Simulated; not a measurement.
The radon ion Rn8+, configuration [Xe] 4f14 5d10. Method: non-relativistic Kohn-Sham, TPSS, spin-polarised, spherical densities, point nucleus; meta-GGA in the generalised Kohn-Sham scheme; relativity is left out, which matters for an element this heavy; computed with a radial shooting solver on a logarithmic mesh with Libxc functionals.

Unscreened Slater integrals over Kohn-Sham orbitals (hartree). They are taken over the spin-up orbitals. Empty in this configuration: 6s.

| integral | value |
|---|---|
| F0(5d,5d) | 0.87224 |
| F2(5d,5d) | 0.46613 |
| F4(5d,5d) | 0.31704 |
| F0(5d,5p) | 0.92665 |
| F2(5d,5p) | 0.49184 |
| G1(5d,5p) | 0.62076 |
| G3(5d,5p) | 0.39179 |
| F0(5d,5s) | 0.94605 |
| G2(5d,5s) | 0.47426 |
| F0(5d,6s) | 0.59697 |
| G2(5d,6s) | 0.081062 |
| F0(5p,5p) | 0.99513 |
| F2(5p,5p) | 0.54090 |
| F0(5p,5s) | 1.0203 |
| G1(5p,5s) | 0.71103 |
| F0(5p,6s) | 0.61084 |
| G1(5p,6s) | 0.050659 |
| F0(5s,5s) | 1.0479 |
| F0(5s,6s) | 0.61573 |
| G0(5s,6s) | 0.034717 |
| F0(6s,6s) | 0.50527 |

Cost: the run behind this needed 0.3 s of wall time on one thread (processor not recorded).
